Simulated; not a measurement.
Consider the formal exchange of groups at the Se–C bond: `FC#C[SeH]` + `CO[SiH](F)S` → `CO[SiH](F)[SeH]` + `FC#CS`.

Program: an electronic-structure code. Geometries: PBE0-D4/def2-TZVP. ΔE: electronic, gas phase. CCSD(T)/CBS is the MP2 limit (def2-TZVPP, def2-QZVPP) plus CCSD(T) − MP2 in def2-TZVPP, frozen cores. DFT in def2-TZVPP. For Se outer-core shells are correlated without core-valence functions, which leaves a few kJ/mol of doubt a bond. Scalar relativity is left out up to krypton. One conformer a species, not always the lowest.

```json
{"level": "r2SCANh-D4", "ΔE (eV)": "-0.02"}
{"level": "PBE", "ΔE (eV)": "-0.03"}
```

(1) What does CCSD(T)/CBS give? (An estimate is asked.)

(2) What do rigid-rotor, harmonic-oscillator terms from PBE0-D4/def2-TZVP frequencies (298.15 K, 1 bar) make of the CCSD(T)/CBS value? (An estimate is asked.)

Largest T1 diagnostic among the species: 0.013.

## Answers

(1) Computed: +0.01 eV. The listed levels differ from it by -0.03, -0.04 eV.

(2) The calculation gave: ΔZPE = +0.01 eV, ΔH = +0.01 eV, ΔS = -4 J/(mol·K), ΔG = +0.03 eV.

Leaving LDA and LC-ωPBE aside and taking each functional with its dispersion term where it has one, the values, not all of them listed here, spread over 0.08 eV, from PBE-D4 to B97M-V. LDA lies −0.04 eV from PBE without D4.

CCSD(T)/CBS has its own doubt, a few kJ/mol and more with outer-core shells, so smaller differences from it don't rank the levels.

Wall times of runs on species here (5 to 10 atoms): PBE-D4/def2-TZVPP single point (4 runs), 1.2 to 2.8 s each; r2SCANh-D4/def2-TZVPP single point (4 runs), 2.3 to 6 s each; MP2/def2-QZVPP single point (4 runs), 5.5 to 20 s each; PBE0-D4/def2-TZVP vibrational analysis (4 runs), 33 s to 2.4 min each. They ran on 2 to 4 threads of various Arm Neoverse and Intel Xeon processors. The hosts were shared, and the program was a development build.
